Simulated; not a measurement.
Polarisabilities and homonuclear dispersion coefficients (atomic units). Code: a radial shooting solver on a logarithmic mesh with Libxc functionals. Model: non-relativistic Kohn-Sham, LDA (Slater exchange, Perdew-Wang correlation), spin-unpolarised, spherical densities, point nucleus. Response by self-consistent Sternheimer equations with the Hartree and adiabatic LDA kernel. For heavy and open-shell atoms this level of theory can miss by tens of per cent. "Uncoupled" leaves out the induced potential. Quadrupole and octupole values are given only where no p, d or f shell is open. The Sternheimer factor gamma scales a distant field gradient at the nucleus by 1 - gamma.

C: configuration [He] 2s2 2p2; alpha1 (bohr^3) 14.48; alpha1, uncoupled 19.38; C6 59.80; recommended alpha1 11.3 +/- 0.4
Co2+: configuration [Ar] 3d7; alpha1 (bohr^3) 3.733; alpha1, uncoupled 4.673; C6 10.72
B: configuration [He] 2s2 2p1; alpha1 (bohr^3) 25.05; alpha1, uncoupled 37.12; C6 124.2; recommended alpha1 20.5 +/- 0.1
Te3+: configuration [Kr] 4d10 5s2 5p1; alpha1 (bohr^3) 11.29; alpha1, uncoupled 20.71; C6 59.61
Kr3+: configuration [Ar] 3d10 4s2 4p3; alpha1 (bohr^3) 5.594; alpha1, uncoupled 9.080; C6 22.29
Rb: configuration [Kr] 5s1; alpha1 (bohr^3) 300.4; alpha1, uncoupled 379.7; alpha2 (bohr^5) 8536; alpha3 (bohr^7) 314400; C6 4274; C8 680100; Sternheimer gamma -24.3; recommended alpha1 319.8 +/- 0.3

Recommended values: Schwerdtfeger and Nagle, table of static dipole polarisabilities (2023 update), measured or computed.

Beside tabulated values, note that relativity, absent from the non-relativistic runs, is large for the heavy elements, and spin-unpolarised runs miss the spin-polarisation part of the exchange energy of open shells.

Time and hardware: 6 timed runs behind this needed 0.26 to 1.1 s of wall time each (median 0.71 s), on one thread (processor not recorded).
